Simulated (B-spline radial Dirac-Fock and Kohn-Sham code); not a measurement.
# Dipole and non-dipole photoemission parameters of Th 5p3/2

System: atomic thorium, 1s2 2s2 2p6 3s2 3p6 3d10 4s2 4p6 4d10 4f14 5s2 5p6 5d10 6s2 6p6 6d2 7s2; threshold 182.0 eV (tabulated edge). Calculated with a B-spline atomic structure program, using Dirac-Hartree-Slater photoionisation with a Latter tail; cross sections with all multipoles, angular parameters from the dipole term and its interference with E2.

For linearly polarised light dσ/dΩ = σ/(4π) [1 + β P₂(cos θ) + (δ + γ cos²θ) sin θ cos φ], with θ from the polarisation vector and φ the angle between the beam and the projection of the electron momentum on the plane normal to the polarisation.

| hν (eV) | σ (kb) | β | γ | δ |
| --- | --- | --- | --- | --- |
| 200 | 322 | -0.321 | 0.121 | 0.010 |
| 211 | 298 | -0.431 | 0.215 | -0.016 |
| 269 | 218 | -0.484 | -0.018 | 0.019 |
| 300 | 195 | -0.363 | -0.090 | 0.038 |
| 400 | 147 | 0.070 | -0.063 | 0.060 |
| 548 | 105 | 0.516 | 0.110 | 0.053 |
| 600 | 95.2 | 0.628 | 0.161 | 0.048 |
| 816 | ? | ? | ? | ? |
| 1600 | 24.9 | 1.398 | 0.278 | -0.001 |
| 1950 | 18.1 | 1.488 | 0.208 | -0.004 |
| 2000 | 17.4 | 1.498 | 0.198 | -0.004 |
| 2860 | 9.51 | 1.620 | 0.052 | -0.003 |
| 2984.4 | 8.82 | 1.632 | 0.036 | -0.003 |
| 3300 | 7.37 | 1.658 | 0.002 | -0.001 |
| 3450 | 6.80 | 1.668 | -0.011 | -0.001 |
| 3620 | 6.23 | 1.679 | -0.023 | 0.000 |
| 4130 | 4.87 | 1.705 | -0.046 | 0.003 |
| 4790 | 3.66 | 1.730 | -0.051 | 0.006 |
| 5414.7 | 2.87 | 1.746 | -0.035 | 0.009 |
| 6250 | 2.15 | 1.760 | 0.009 | 0.013 |
| 8630 | 1.08 | 1.776 | 0.221 | 0.021 |
| 12100 | 0.503 | 1.769 | 0.613 | 0.030 |
| 13700 | 0.376 | 1.761 | 0.796 | 0.033 |

Q: Give the values at 816 eV.

A: σ = 64.7 kb, β = 0.945, γ = 0.296, δ = 0.029.
